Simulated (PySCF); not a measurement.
The same groups moved round the core (benzothiophene methyl+silyl). Gas-phase values, no solvent. Strings in code marks are SMILES.

The four lowest singlet excitations (Tamm–Dancoff). Calculation: PBE-D3(BJ)/def2-TZVP // B3LYP-D3(BJ)/def2-SVP run with PySCF. Excitations are Tamm–Dancoff values on a coarser integration grid. The basis has no diffuse functions, so Rydberg states are missing or too high.

```
state  energy (eV)  wavelength (nm)  oscillator strength
-----  -----------  ---------------  -------------------
S1            4.16              298                0.045
S2            4.32              287                0.003
S3            4.70              264                0.000
S4            5.05              246                0.000
```

Task: Which member gives these states?
(A) `Cc1cc([SiH3])c2sccc2c1`
(B) `Cc1cc([SiH3])cc2ccsc12`
(C) `Cc1ccc([SiH3])c2ccsc12`

Result: A, `Cc1cc([SiH3])c2sccc2c1`
